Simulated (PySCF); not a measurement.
Geometry (Å), atoms numbered from 1 in this order:
```xyz
13

Mo    0.0037   -0.0043    0.0134
N    -0.0167   -0.0186    2.1444
N    -0.0306   -0.0249    3.2506
C     0.0208    0.0115   -1.9878
O     0.0293    0.0211   -3.1334
C     2.0557   -0.0018    0.0066
O     3.1971   -0.0007   -0.0277
C    -2.0474   -0.0079   -0.0322
O    -3.1880   -0.0105   -0.0881
C     0.0003    2.0475    0.0060
O    -0.0028    3.1889   -0.0272
C     0.0050   -2.0559   -0.0259
O     0.0042   -3.1966   -0.0763
```

[PySCF 2.14: shielding tensors at PBE0/pcSseg-1 (def2-TZVP on Mo) (GIAO); geometry: PBE0-D3(BJ)/def2-SVP; in vacuum; a single conformation; fast rotation and ring inversion assumed for equivalent nuclei; scalar relativity only through the core potential]

Referencing at the same level of theory: ¹³C (σref 184.41) against TMS; ¹⁵N (σref 265.67) against NH3; ¹⁷O (σref 334.56) vs H2O.

```csv
atoms,nucleus,count,δ (ppm)
O7/O9/O11/O13,¹⁷O,4,424.0
C6/C8/C10/C12,¹³C,4,214.5
C4,¹³C,1,?
N3,¹⁵N,1,?
O5,¹⁷O,1,424.3
N2,¹⁵N,1,340.9
```

Question: Fill in the missing shifts.

Answer: 
- C4: 219.8 ppm, carbon bonded to Mo, O
- N3: 392.2 ppm, nitrogen bonded to N

Mo is described by an effective core potential, so it has no shielding of its own here; spin–orbit effects on the atoms bonded to it, which can be large, are absent, and the values of these neighbours are rough. Shifts are as computed, not scaled to solution data. Of 1211 compounds with measured shifts, 218 miss one by over three times the rms of a fit or turn the order of signals round; such compounds aren't used in these exercises. Unscaled 17O shifts of doubly bonded oxygen tend to come out too high, by tens of ppm or more. Experimental scales use liquid or dissolved standards, which lie at an offset from isolated NH3 (liquid NH3: subtract about 20 ppm) and H2O (liquid H2O: subtract about 36 ppm). Unscaled 15N shifts of sp2 nitrogen come out 20 to 40 ppm too high even then.

The PBE0/pcSseg-1 Mo:def2-TZVP NMR shielding run behind this (13 atoms in its input) took 81 s of wall time on one thread of Arm Neoverse V1, with a peak memory of 1.4 GiB. The host was shared with other jobs, which can slow a run.
